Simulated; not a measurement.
## Ligand exchange: C2H4 + C3H9AlS → C2H4S + C3H9Al

Gas-phase species: C2H4 `C=C`, singlet; C3H9AlS `C[CH2][Al]([CH3])[SH]`, singlet; C2H4S `C=CS`, singlet; C3H9Al `C[CH2][AlH][CH3]`, singlet. The partners trade H for SH: C–H and Al–SH bonds give way to C–SH and Al–H.

Shapes, held fixed at every level: PBE0-D4/def2-TZVP. Flexible molecules stand in one conformer, not always the lowest. Programs: an electronic-structure code. Electronic energies: no zero-point or thermal term.

Q: Estimate ΔE of this reaction.

A: The highest level, CCSD(T)/CBS estimate, gives ΔE = +172.6 kJ/mol; the levels span +159.5 to +172.6. The column of differences is taken from that level and isn't an error. No measured value is set beside it here. The CBS estimate extrapolates MP2 from def2-TZVPP and def2-QZVPP and adds CCSD(T) − MP2 in the triple-zeta set, cores frozen.

```
               level                    kind  ΔE (kJ/mol)  less CCSD(T)/CBS estimate
   PBE-D4/def2-TZVPP                     GGA       +159.5                      -13.1
 B3LYP-D4/def2-TZVPP           global hybrid       +164.9                       -7.7
  PBE0-D4/def2-TZVPP           global hybrid       +165.4                       -7.2
  wB97X-V/def2-TZVPP  range-separated hybrid       +165.3                       -7.3
   B2PLYP/def2-TZVPP           double hybrid       +167.3                       -5.3
      MP2/def2-TZVPP     perturbation theory       +172.5                       -0.1
     CCSD/def2-TZVPP   coupled cluster or CI       +172.1                       -0.5
CCSD(T)/CBS estimate   coupled cluster or CI       +172.6                        0.0
```

Run times: 31 timed runs behind this (inputs of 6 to 14 atoms) needed 0.5 s to 2.8 min of wall time each (median 3.2 s), on 2 to 4 threads of various AMD EPYC and Intel Xeon processors, plus one NVIDIA H100 GPU for 2 of the runs. The hosts and some GPUs were shared, so the times are rough. The program was a development build.
